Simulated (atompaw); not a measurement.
niobium (Nb): PAW (atompaw) pseudisation with LDA (PW92), scalar-relativistic reference atom.

atompaw 4.2.0.5 input, output lines left out:

```
Nb 41
LDA-PW scalarrelativistic loggrid 1500 logderivrange -6 5 276
5 5 4 0 0 0
5 0 0.5
5 1 0
4 2 4.5
0 0 0
c
c
c
v
v
c
c
v
v
c
v
2
2.40 1.90 1.65 2.25
n
n
y
2.2
n
custom polynom gramschmidtortho sinc
3 0 troulliermartins
1.95
2.40
1.55
2.40
1.75
1.75
```

All-electron outer shells of the reference configuration (LDA (PW92), scalar-relativistic, ld1.x):

```tsv
shell	level (eV)	outermost node (bohr)	outermost maximum (bohr)
3p	-345.46	0.17	0.39
3d	-195.57	–	0.33
4s	-57.50	0.53	1.02
4p	-33.70	0.54	1.12
5s	-3.93	1.41	3.08
4d	-2.59	0.55	1.53
5p	-1.09	1.63	4.31
```

Q: Estimate the cutoffs (Ry, on a coarse ladder) from which the occupation-weighted sum of valence levels, in a spherical-Bessel basis at the reference potential, stays within 10 and 1 mRy of its value at 400 Ry.

A: 30 Ry and 50 Ry.

Q: What does a ghost test show?

A: No extra level below or beside the all-electron valence levels (s, p, d, f tested).

Q: Is the overlap operator S = 1 + Σ q|β⟩⟨β| positive definite (Bessel basis up to 400 Ry)?

A: Yes: its lowest eigenvalue is 0.55 (p channel).

The atompaw run behind this took 12 s on one thread (processor not recorded).
